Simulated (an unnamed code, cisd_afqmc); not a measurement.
System: AlNH$_{4}$, charge 0, singlet. AlNH4 (SMILES [AlH2][NH2]).
B3LYP-D3(BJ)/def2-TZVP minimum from the unnamed code:
```
Al
N 1 1.7703
H 2 1.0083 1 124.92
H 2 1.0083 3 110.17 1 180.00
H 1 1.5771 2 117.86 3 180.00
H 1 1.5771 5 124.27 2 180.00
```
Charge 0, spin multiplicity 1.

Atomisation energy term by term, kcal/mol (programs: unnamed code, cisd_afqmc). Radicals and triplets start from unrestricted determinants; spin-orbit coupling is neglected. Cores are frozen in correlated methods. Rows without X2C or -DK are non-relativistic. AFQMC/CISD: phaseless, guided by CISD from CCSD amplitudes; bars are statistical, one sigma. Outlying blocks are dropped, and bars are widened where a walk drifts. Over all cases where full CI ran beside it in this data, AFQMC minus full CI had a median of +0.1 mEh and passed +0.4 mEh in a tenth of the cases. CBS(X,Y): correlation extrapolated as X^-3, Hartree-Fock from the larger set (Q,5: extrapolated as (X+1)exp(-9√X)). A bracket is a step between two methods taken in the basis named. '+ core + X2C': CCSD(T) terms for core correlation (cc-pwCVTZ, 1s frozen past Ne) and scalar relativity (cc-pVTZ-DK). Where a partner has so few electrons that a lower coupled-cluster level is exact, that level stands in.

| term | basis | kcal/mol |
|---|---|---|
| Hartree-Fock | CBS(cc-pV(Q+d)Z,cc-pV(5+d)Z) | 301.55 |
| CCSD correlation | CBS(cc-pV(Q+d)Z,cc-pV(5+d)Z) | 115.51 |
| (T) | CBS(cc-pV(Q+d)Z,cc-pV(5+d)Z) | 5.20 |
| CCSDT(Q) - CCSD(T) | cc-pV(T+d)Z | 0.09 |
| CCSDTQ - CCSDT(Q) | cc-pV(D+d)Z | -0.04 |
| core correlation | cc-pwCVTZ | 0.00 |
| scalar relativity | X2C, cc-pVTZ-DK | -0.73 |
| minus zero-point energy | B3LYP-D3(BJ)/def2-TZVP, harmonic | -24.31 |
| sum: D0 |  | 397.3 |

The step beyond CCSD(T) by other levels: CCSDTQ in cc-pV(D+d)Z 0.35; AFQMC/CISD in cc-pV(D+d)Z 0.25 ± 0.26; CCSDT(Q) in cc-pV(D+d)Z 0.38 kcal/mol.
